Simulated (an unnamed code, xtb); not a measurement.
One start, two levels: GeF(OH)3, start shape: trigonal monopyramidal, O at the apex.

```xyz
8

Ge     0.0883    -0.4319    -0.4126
O      0.6925     0.8489     0.9356
H      0.8656     0.4707     1.8120
O     -0.0149     1.0065    -1.7329
H      0.2352     1.8841    -1.4035
O     -1.4681    -0.8594     0.6911
H     -2.0661    -1.5249     0.3164
F      1.6676    -1.3940    -0.2063
```
Charge 0, spin multiplicity 1.

With GFN2-xTB in xtb the first stationary point (minimum) lies 209.3 kJ/mol below the start; the intended bonds are there, in a shape that is tetrahedral; point group C3.

Problem. What does PBE0/def2-TZVP, restricted as run in the unnamed code give from the same start?

Solution. The same connectivity: the first stationary point (minimum) lies 297.0 kJ/mol below the start; the intended bonds are there, in a shape that is tetrahedral; point group C3.
Bonds (Å): Ge1–O2 1.743, Ge1–O4 1.742, Ge1–O6 1.742, Ge1–F8 1.730, O2–H3 0.961, O4–H5 0.961, O6–H7 0.961; angles (°): O2–Ge1–O4 110.3, O2–Ge1–O6 110.5, O2–Ge1–F8 108.6, O4–Ge1–O6 110.5, O4–Ge1–F8 108.6, O6–Ge1–F8 108.4, Ge1–O2–H3 113.2, Ge1–O4–H5 113.2, Ge1–O6–H7 113.2.  Bonds are judged by distance (1.2 times the sum of covalent radii, 1.32 for bridging hydrogen, 1.5 where pieces are held stiffly; atoms across a flat four-ring of two O, N, S or halogen bridges, and doubly bridged s-block atoms, are not joined).
